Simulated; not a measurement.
Ds, configuration [Rn] 5f14 6d9 7s1 (a chosen configuration; the ground configuration is not known). All-electron calculation, scalar-relativistic Kohn-Sham, PBEsol, spin-polarised, spherical densities, finite nucleus; open shells are filled with parallel spins first (spin-orbit coupling, left out, can overturn this in heavy ions); Fermi nuclear charge, rms radius 6.05 fm (estimated from 0.836 A^(1/3) + 0.57 fm). Program: a radial shooting solver on a logarithmic mesh with Libxc functionals.

Normalised radial functions P(r) = r R(r), r in bohr:

r,6p up,6p down
0.0008552,0.0043,0.0043
0.001371,0.0088,0.0088
0.002198,0.0178,0.0179
0.003496,0.0350,0.0352
0.005604,0.0671,0.0674
0.008985,0.1200,0.1205
0.01429,0.1868,0.1876
0.02291,0.2249,0.2258
0.03673,0.1271,0.1276
0.05841,-0.1510,-0.1516
0.09365,-0.2886,-0.2898
0.1501,0.1704,0.1711
0.2388,0.3395,0.3408
0.3828,-0.4899,-0.4919
0.6137,-0.1003,-0.1001
0.9761,1.0209,1.0245
1.565,0.7555,0.7532
2.509,0.1638,0.1607
3.99,0.0101,0.0098
6.397,0.0001,0.0001

6p up: eigenvalue -52.931 eV, 4 radial nodes at r = 0.0465, 0.132, 0.295, 0.636 bohr, <r> = 1.23 bohr, 90 % of the charge inside 1.76 bohr. 6p down: eigenvalue -52.447 eV, 4 radial nodes at r = 0.0465, 0.132, 0.295, 0.636 bohr, <r> = 1.23 bohr, 90 % of the charge inside 1.76 bohr.

Cost: the run behind this took 0.46 s of wall time on one thread (processor not recorded).
